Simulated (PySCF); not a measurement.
Structure problem from calculated spectra and properties.

Formula: C5H11O2PS.

| Quantity | Value |
| --- | --- |
| Valence photoelectron | vertical ionisation energy: 8.93 eV [ΔSCF CAM-B3LYP/def2-SVPD] |
| 13C NMR | chemical shifts (computed TMS as zero) by class: 60.2 (1 C), 30.3 (2 C), 29.5 (2 C) ppm [GIAO B97-2/pcSseg-1] |
| UV, strongest line | among the 10 lowest singlet transitions: S9 at 7.61 eV (163 nm, f = 0.048) [TDDFT CAM-B3LYP/def2-SVPD] |
| NMR, other nuclei | isotropic shieldings of nuclei other than C and H, by class: 266 (1 O), 335 (1 O), 304 (1 P), 492 (1 S) ppm [GIAO B97-2/pcSseg-1] |
| Rotational structure | rotational constants A, B, C: 2.499, 0.767, 0.699 GHz [PBE0-D3(BJ)/def2-SVP] |
| Polarisability | 106.0 au [CAM-B3LYP/def2-SVPD] |
| Dipole | 3.23 D [CAM-B3LYP/def2-SVPD] |
| Triplet | lowest triplet excitation (Tamm–Dancoff): 5.17 eV [TDA CAM-B3LYP/def2-SVPD] |
| 1H NMR | chemical shifts (computed TMS as zero) by class: 3.42 (2 H), 3.39 (2 H), 2.52 (1 H), 2.41 (2 H), 1.83 (2 H), 1.22 (2 H) ppm [GIAO B97-2/pcSseg-1] |

The electronic properties come from PySCF, for the isolated species, density fitting. Levels stand in brackets. Geometry: PBE0-D3(BJ)/def2-SVP, one conformer, isolated molecule. Each NMR value is the plain mean over a class of atoms that symmetry, rotation or inversion makes alike.

Task: Give a SMILES that accounts for the data.

Result: Numbering: `[O:1]=[P:2]1([CH2:3][OH:4])[CH2:5][CH2:6][S:7][CH2:8][CH2:9]1`. 5 carbons fall into 3 classes; from least to most shielded: carbinol carbon (C–OH) [C3] (60.2 ppm), ring sp3 carbon bound to phosphorus [C5/C9] (30.3 ppm, 2 C), ring sp3 carbon bound to sulfur [C6/C8] (29.5 ppm, 2 C). Hydrogen classes from least to most shielded: 2 H on 2 like atoms (sp3 carbon bound to sulfur), C6/C8 (3.42 ppm), 2 H on a carbinol carbon (C–OH), C3 (3.39 ppm), 1 H on an alcohol oxygen, O4 (2.52 ppm), 2 H on 2 like atoms (sp3 carbon bound to sulfur), C6/C8 (2.41 ppm), 2 H on 2 like atoms (sp3 carbon bound to phosphorus), C5/C9 (1.83 ppm), 2 H on 2 like atoms (sp3 carbon bound to phosphorus), C5/C9 (1.22 ppm). The other shieldings belong to: 266 ppm, phosphoryl oxygen [O1]; 335 ppm, alcohol oxygen [O4]; 304 ppm, phosphoryl phosphorus [P2]; 492 ppm, sulfide sulfur [S7]. The first electron is taken from the HOMO, whose largest Löwdin shares are 0.69 on the sulfide sulfur and 0.09 on each of 2 atoms of one kind (sp3 carbon bound to sulfur). The optimised geometry has point group C1 and is an asymmetric top. Structure: `O=P1(CO)CCSCC1`. Computed isomers that give other values at the same levels: `COC(=O)P(C)CSC` (rotational constant A: 2.742 GHz; this holds for the one conformer computed). The assignments are read from this structure; whether some other isomer fits the data as well wasn't checked.

Wall time of the runs with 20 atoms in the input: B97-2/pcSseg-1 NMR shielding, 76 s; PBE0-D3(BJ)/def2-SVP geometry optimisation (2 runs), 5.4 to 5.6 min each; TDDFT CAM-B3LYP/def2-SVPD, 13 min. They ran on one thread of Arm Neoverse V1 (where recorded). The times give a sense of scale, and aren't a controlled comparison. Some hosts were shared with other jobs.
